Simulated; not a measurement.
Basis sets compared for RuCp(CO)2Et (C9H10O2Ru). Charge 0, multiplicity 1. Geometry PBE-D4/def2-SVP. The program on 2 threads of AMD EPYC 7R13 on a shared host and a share (18 GiB) of an NVIDIA H100 80GB HBM3; times are rough, and most runs start from earlier orbitals.

```xyz
22

Ru   -0.474   -0.333   -0.460
C     1.597    0.682   -0.432
C     0.622    1.654   -0.820
C     0.040    1.220   -2.071
C     0.649   -0.018   -2.433
C     1.613   -0.361   -1.411
H     2.209    0.716    0.477
H     0.384    2.580   -0.283
H    -0.727    1.755   -2.643
H     0.431   -0.605   -3.333
H     2.265   -1.243   -1.406
C    -1.085   -2.054   -0.743
O    -1.458   -3.138   -0.965
C    -2.171    0.212    0.033
O    -3.242    0.579    0.319
C    -0.112   -0.864    1.598
C    -0.142    0.315    2.564
H     0.887   -1.350    1.586
H    -0.835   -1.637    1.922
H     0.136   -0.006    3.594
H     0.563    1.122    2.277
H    -1.149    0.774    2.630
```

In the def2 sets Ru takes a core potential; there is no spin–orbit coupling. Single mean-field runs in def2-TZVP are fitted with def2-universal-jkfit.

Binding counts from free atoms (Ru quintet, C triplet, H doublet, O triplet) in the same basis, without a counterpoise term.

```csv
level,functions,energy (Eh),HOMO (eV),LUMO (eV),binding per atom (eV),wall time
PBE-D4/def2-SVP,235,-593.5016,-5.49,-1.70,5.11,5.5 s
PBE0-D4/def2-SVP,235,-593.4638,-6.58,-0.75,4.94,9.5 s
```

Q: Estimate the rows for PBE-D4/def2-TZVP, PBE0-D4/def2-TZVP.

A: 
| level | functions | energy (Eh) | HOMO (eV) | LUMO (eV) | binding per atom (eV) | wall time |
| --- | --- | --- | --- | --- | --- | --- |
| PBE-D4/def2-TZVP | 441 | -594.0802 | -5.58 | -1.81 | 5.05 | 10 s |
| PBE0-D4/def2-TZVP | 441 | -594.0383 | -6.60 | -0.83 | 4.88 | 9.5 s |
